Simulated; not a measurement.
Reaction (formal exchange of groups at a C–Si bond): `N[SiH](F)[CH2][AlH2]` + `[CH3][GeH3]` → `[AlH2][CH2][CH2][GeH3]` + `N[SiH2]F`

Isolated molecules relaxed with PBE0-D4/def2-TZVP; ΔE leaves out vibrations. CCSD(T)/CBS is the MP2 limit (def2-TZVPP, def2-QZVPP) plus CCSD(T) − MP2 in def2-TZVPP, frozen cores. DFT in def2-TZVPP. For Ge outer-core shells are correlated without core-valence functions, which leaves a few kJ/mol of doubt a bond. Scalar relativity is left out up to krypton. Each species was taken in one conformer, which may not be the lowest. Close contacts that the SMILES don't draw, and that count in the energies: Al···F 2.03 Å in `N[SiH](F)[CH2][AlH2]`.

Is it downhill or uphill in electronic energy at CCSD(T)/CBS, and by how much? (Estimate.)

The program gave: Uphill: ΔE = +109.7 kJ/mol.

What do these levels give: B2PLYP, PBE, SCS-MP2/def2-TZVPP, CCSD(T)/def2-TZVPP, SCS-MP2/def2-QZVPP, CCSD/CBS(def2)? (Estimate.)

Computed: B2PLYP 107.6, PBE 110.5, SCS-MP2/def2-TZVPP 104.9, CCSD(T)/def2-TZVPP 109.3, SCS-MP2/def2-QZVPP 105.6, CCSD/CBS(def2) 107.5 kJ/mol.

Largest T1 diagnostic among the species: 0.011.

In def2-TZVPP, CCSD(T) changes the Hartree–Fock value by +13.5 kJ/mol (the triples alone add +2.3 kJ/mol) and MP2 changes it by +15.2 kJ/mol.

Wall times of runs on species here (7 to 13 atoms): PBE0-D4/def2-TZVPP single point (4 runs), 1.3 to 4.5 s each on 2 to 4 threads; PBE0-D4/def2-TZVP vibrational analysis (2 runs), 43 to 84 s each on 2 threads. They ran on AMD EPYC 9R45 or Arm Neoverse V1 (where recorded). Some hosts were shared with other jobs. The program was a development build.
